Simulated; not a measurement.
The cadmium ion Cd3+, configuration [Kr] 4d7 5d2 (not the ground configuration). Calculated with a radial shooting solver on a logarithmic mesh with Libxc functionals: scalar-relativistic Kohn-Sham, XLYP, spin-polarised, spherical densities, finite nucleus; open shells are filled with parallel spins first (spin-orbit coupling, left out, can overturn this in heavy ions); Fermi nuclear charge, rms radius 4.6087 fm.

Unscreened Slater integrals over Kohn-Sham orbitals (hartree). They are taken over the spin-up orbitals.

integral      value
F0(5d,5d)   0.28062
F2(5d,5d)   0.15231
F4(5d,5d)   0.10392
F0(5d,4d)   0.35797
F2(5d,4d)  0.082255
F4(5d,4d)  0.037010
G0(5d,4d)  0.021427
G2(5d,4d)  0.025789
G4(5d,4d)  0.020971
F0(5d,4p)   0.36473
F2(5d,4p)  0.070696
G1(5d,4p)  0.031965
G3(5d,4p)  0.023938
F0(5d,4s)   0.36741
G2(5d,4s)  0.030348
F0(4d,4d)   0.80458
F2(4d,4d)   0.40876
F4(4d,4d)   0.27070
F0(4d,4p)   0.87257
F2(4d,4p)   0.44176
G1(4d,4p)   0.56015
G3(4d,4p)   0.34598
F0(4d,4s)   0.89827
G2(4d,4s)   0.42134
F0(4p,4p)   0.96169
F2(4p,4p)   0.50630
F0(4p,4s)   0.99672
G1(4p,4s)   0.67878
F0(4s,4s)    1.0365

Derived for the open shells (J is the average intra-shell exchange parameter used in DFT+U). 4d: Racah B = F2/49 - 5 F4/441 = 0.005273 hartree, C = 35 F4/441 = 0.02148 hartree, C/B = 4.07, F4/F2 = 0.662, J = (F2 + F4)/14 = 0.04853 hartree. 5d: Racah B = F2/49 - 5 F4/441 = 0.001930 hartree, C = 35 F4/441 = 0.008248 hartree, C/B = 4.27, F4/F2 = 0.682, J = (F2 + F4)/14 = 0.01830 hartree.

The calculation behind this took 0.25 s on one thread (processor not recorded).
